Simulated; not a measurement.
Reactions of C2H5PSi (`C#C[SiH2]P`).

Calculated with an electronic-structure code (gas phase, PBE0-D4/def2-TZVP geometries, no zero-point term in ΔE). CCSD(T)/CBS adds triple-zeta CCSD(T) − MP2 to the extrapolated MP2 energy (def2 sets, frozen cores). This one scheme is used for every species. One conformer a species, not always the lowest.

```tsv
reaction	HF/CBS(def2) (kJ/mol)	CCSD(T)/CBS(def2) (kJ/mol)
`C#C[SiH2]P` + `[AlH2][Cl]` → `C#C[SiH2][AlH][Cl]` + PH₃	15	15
`C#C[SiH2]P` + ethanol → `CCO[SiH2]P` + acetylene	-63	-54
`C#C[SiH2]P` + SiH₄ → `[SiH3]P` + `C#C[SiH3]`	-1	2
`C#C[SiH2]P` + `COCF` → `COC[SiH2]P` + `C#CF`	163	151
`C#C[SiH2]P` + `PBS` → `PBSP` + `C#C[SiH3]`	13	18
`C#C[SiH2]P` + H₂ → `C#C[SiH3]` + PH₃	-29	2
`C#C[SiH2]P` + CH₃OH → `CO[SiH2]P` + acetylene	-61	-52
`C#C[SiH2]P` + `O=C=[N][AlH][Cl]` → `O=C=NP` + `C#C[SiH2][AlH][Cl]`	178	176
`C#C[SiH2]P` + H–F → `F[SiH2]P` + acetylene	-111	-88
`C#C[SiH2]P` + H₂ → `[SiH3]P` + acetylene	-2	18
```

Largest T1 diagnostic: 0.017, for `O=C=NP`.

Wall-clock times of runs on species here: PBE0-D4/def2-TZVP vibrational analysis (19 runs), 0.15 s to 3.3 min each. They ran on 2 to 4 threads of various AMD EPYC, Arm Neoverse and Intel Xeon processors (where recorded). Some shared hosts; development build.
